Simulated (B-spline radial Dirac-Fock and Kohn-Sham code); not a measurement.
# Rf⁴⁺ 5p1/2: cross section and angular parameters

System: rutherfordium as Rf⁴⁺ in the configuration [Rn] 5f14 (predicted ground configuration); threshold 489.5 eV (orbital energy of the model). These are calculated numbers from a radial atomic solver; the model is Dirac-Hartree-Slater photoionisation with a Latter tail; cross sections with all multipoles, angular parameters from the dipole term and its interference with E2.

For linearly polarised light dσ/dΩ = σ/(4π) [1 + β P₂(cos θ) + (δ + γ cos²θ) sin θ cos φ], with θ from the polarisation vector and φ the angle between the beam and the projection of the electron momentum on the plane normal to the polarisation.

| hν (eV) | σ (kb) | β | γ | δ |
| --- | --- | --- | --- | --- |
| 546 | 49.6 | 1.189 | 0.619 | -0.020 |
| 691 | 24.9 | 0.284 | 0.124 | 0.056 |
| 758 | ? | ? | ? | ? |
| 798 | 17.8 | 0.019 | 0.008 | 0.079 |
| 800 | 17.7 | 0.016 | 0.008 | 0.079 |
| 1000 | 12.3 | 0.046 | 0.207 | 0.071 |
| 1060 | 11.4 | 0.118 | 0.302 | 0.063 |
| 1140 | 10.5 | 0.230 | 0.426 | 0.052 |
| 1486.9 | 8.13 | 0.693 | 0.797 | 0.011 |
| 2320 | 5.48 | 1.281 | 0.881 | -0.023 |
| 3900 | 3.00 | 1.600 | 0.474 | -0.028 |
| 5140 | 2.10 | 1.674 | 0.238 | -0.025 |
| 5414.7 | 1.95 | 1.683 | 0.200 | -0.024 |
| 9160 | 0.868 | 1.713 | 0.024 | -0.019 |
| 9850 | 0.769 | 1.710 | 0.036 | -0.019 |
| 10600 | 0.678 | 1.707 | 0.058 | -0.018 |

Question: Give the values at 758 eV.

Answer: σ = 19.9 kb, β = 0.087, γ = 0.024, δ = 0.073.
